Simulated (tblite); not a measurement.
Species: C5H11AsSi.
Numbering: `[CH3:1][C:2]#[C:3][C@@H:4]([CH3:5])[AsH:6][SiH3:7]` (hydrogens: H8, H9, H10 on C1; H11 on C4; H12, H13, H14 on C5; H15 on As6; H16, H17, H18 on Si7)

Computed with GFN2-xTB (tblite), gas phase: L-BFGS steps from a force-field or distance-geometry start until the largest atomic force falls under 0.01 eV/Å.

Step 27: E = -553.5784 eV
```
atom  x, y, z in Å  |  force x, y, z in eV/Å
C1     -2.3245    2.1249   -0.2339    0.039  -0.070   0.040
C2     -1.4110    1.0004   -0.1658    0.014  -0.052   0.030
C3     -0.6785    0.0575   -0.0294   -0.014   0.112  -0.017
C4      0.1219   -1.1421   -0.0168   -0.011   0.009   0.001
C5     -0.7903   -2.3698   -0.1631    0.022   0.004  -0.042
As6     1.5616   -1.0877   -1.4455    0.079   0.036  -0.033
Si7     2.9023    0.6040   -0.5619    0.106  -0.055  -0.048
H8     -2.2973    2.6669    0.7142   -0.042   0.045  -0.115
H9     -2.0500    2.7971   -1.0511   -0.016  -0.059   0.114
H10    -3.3389    1.7537   -0.4037    0.079   0.077   0.012
H11     0.6760   -1.2203    0.9298   -0.040   0.037   0.015
H12    -1.6098   -2.1583   -0.8479    0.006   0.047  -0.031
H13    -0.2400   -3.2188   -0.5643    0.123  -0.113   0.035
H14    -1.2138   -2.6579    0.7988   -0.038   0.056  -0.012
H15     0.8753   -0.1117   -2.3701   -0.059  -0.053   0.052
H16     3.8283    0.0958    0.4695   -0.099  -0.065  -0.045
H17     2.2242    1.7497    0.0432   -0.113   0.050   0.023
H18     3.7558    1.1229   -1.6430   -0.035  -0.005   0.020
```

Step 28: E = -553.5827 eV
```
atom  x, y, z in Å  |  force x, y, z in eV/Å
C1     -2.3238    2.1255   -0.2336    0.057  -0.077   0.036
C2     -1.4104    1.0004   -0.1636    0.028  -0.093   0.024
C3     -0.6729    0.0608   -0.0265   -0.008   0.068  -0.010
C4      0.1240   -1.1433   -0.0159    0.055   0.054  -0.033
C5     -0.7893   -2.3692   -0.1614    0.054   0.018  -0.055
As6     1.5654   -1.0884   -1.4545   -0.030   0.039   0.017
Si7     2.8967    0.6040   -0.5643    0.114  -0.040  -0.027
H8     -2.2945    2.6655    0.7154   -0.048   0.065  -0.121
H9     -2.0475    2.7956   -1.0523   -0.012  -0.051   0.130
H10    -3.3400    1.7597   -0.4044    0.091   0.055   0.019
H11     0.6880   -1.2286    0.9244   -0.068   0.068   0.025
H12    -1.5970   -2.1543   -0.8590   -0.005   0.003  -0.025
H13    -0.2304   -3.2199   -0.5504    0.066  -0.094   0.052
H14    -1.2256   -2.6487    0.7985   -0.022   0.061  -0.052
H15     0.8654   -0.1115   -2.3682   -0.038  -0.058   0.040
H16     3.8188    0.0947    0.4706   -0.098  -0.063  -0.050
H17     2.2085    1.7424    0.0461   -0.092   0.037   0.000
H18     3.7557    1.1216   -1.6421   -0.043   0.008   0.030
```

Step 29: E = -553.5867 eV
```
atom  x, y, z in Å  |  force x, y, z in eV/Å
C1     -2.3227    2.1249   -0.2326    0.055  -0.057   0.027
C2     -1.4110    0.9996   -0.1608    0.029  -0.104   0.021
C3     -0.6677    0.0646   -0.0235    0.019  -0.009  -0.006
C4      0.1265   -1.1429   -0.0152    0.104   0.067  -0.058
C5     -0.7868   -2.3685   -0.1612    0.076   0.027  -0.056
As6     1.5692   -1.0889   -1.4616   -0.117   0.030   0.063
Si7     2.8934    0.6036   -0.5672    0.061   0.002   0.005
H8     -2.2936    2.6664    0.7141   -0.040   0.083  -0.079
H9     -2.0455    2.7932   -1.0509    0.011  -0.025   0.099
H10    -3.3402    1.7669   -0.4048    0.066   0.011   0.019
H11     0.6966   -1.2337    0.9208   -0.081   0.089   0.036
H12    -1.5853   -2.1507   -0.8690    0.002  -0.043  -0.024
H13    -0.2194   -3.2216   -0.5382   -0.001  -0.051   0.068
H14    -1.2354   -2.6407    0.7965    0.001   0.066  -0.089
H15     0.8553   -0.1142   -2.3654   -0.023  -0.049   0.019
H16     3.8087    0.0916    0.4701   -0.076  -0.068  -0.033
H17     2.1937    1.7364    0.0488   -0.051  -0.001  -0.035
H18     3.7554    1.1202   -1.6411   -0.033   0.030   0.022
```

**Question.** Estimate the geometry and energy of step 30. (The exact step hangs on the optimiser's Hessian estimate; all steps are aligned on step 29, rigid shifts and turns removed.)

**Answer.** E = -553.5908 eV, largest force 0.179 eV/Å
```
atom  x, y, z in Å  |  force x, y, z in eV/Å
C1     -2.3207    2.1231   -0.2310    0.038  -0.020   0.019
C2     -1.4116    0.9972   -0.1580    0.016  -0.079   0.023
C3     -0.6621    0.0677   -0.0203    0.048  -0.082  -0.010
C4      0.1305   -1.1414   -0.0156    0.115   0.048  -0.060
C5     -0.7830   -2.3673   -0.1625    0.078   0.027  -0.046
As6     1.5708   -1.0889   -1.4670   -0.154   0.014   0.091
Si7     2.8913    0.6032   -0.5698   -0.025   0.044   0.029
H8     -2.2936    2.6693    0.7111   -0.023   0.089  -0.011
H9     -2.0434    2.7906   -1.0475    0.046   0.005   0.037
H10    -3.3392    1.7738   -0.4048    0.022  -0.042   0.016
H11     0.7026   -1.2359    0.9184   -0.077   0.098   0.048
H12    -1.5747   -2.1483   -0.8785    0.027  -0.079  -0.026
H13    -0.2088   -3.2242   -0.5261   -0.060   0.001   0.074
H14    -1.2441   -2.6319    0.7926    0.027   0.070  -0.113
H15     0.8455   -0.1180   -2.3623   -0.017  -0.030  -0.006
H16     3.7979    0.0872    0.4689   -0.040  -0.077  -0.001
H17     2.1793    1.7307    0.0506   -0.008  -0.041  -0.068
H18     3.7546    1.1195   -1.6398   -0.012   0.053   0.004
```

The energy changes by -0.0040 eV. The first-order estimate −F·Δx gives -0.0055 eV and the mean of the old and new forces, exact on a quadratic surface, -0.0041 eV. The step makes an angle of 69° with the force vector and moves no atom by more than 0.016 Å.

What follows is the cost of the whole relaxation. Time: 1.5 s wall. Hardware: Arm Neoverse N1, one thread, no GPU, shared host with 64 logical CPUs at a one-minute load of 61.
